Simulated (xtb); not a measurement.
The xtb input:
```
$ xtb mol.xyz --gfn 2 --alpb thf --json

# file mol.xyz
2

Br    -0.00000000    -0.00000000    -1.14062493
Br     0.00000000     0.00000000     1.14062493
```

### Question
Predict the dipole moment from GFN2-xTB with ALPB(thf) (xtb 6.7.1).

### Answer
0.00 D

### Question
Predict the partial charges in atom order from GFN2-xTB with ALPB(thf).

### Answer
Br1 0.00, Br2 0.00

### Question
Estimate the total energy that GFN2-xTB with ALPB(thf) returns for this input.

### Answer
-222.5039 eV

### Question
Give the HOMO-LUMO gap at the level GFN2-xTB with ALPB(thf).

### Answer
2.58 eV
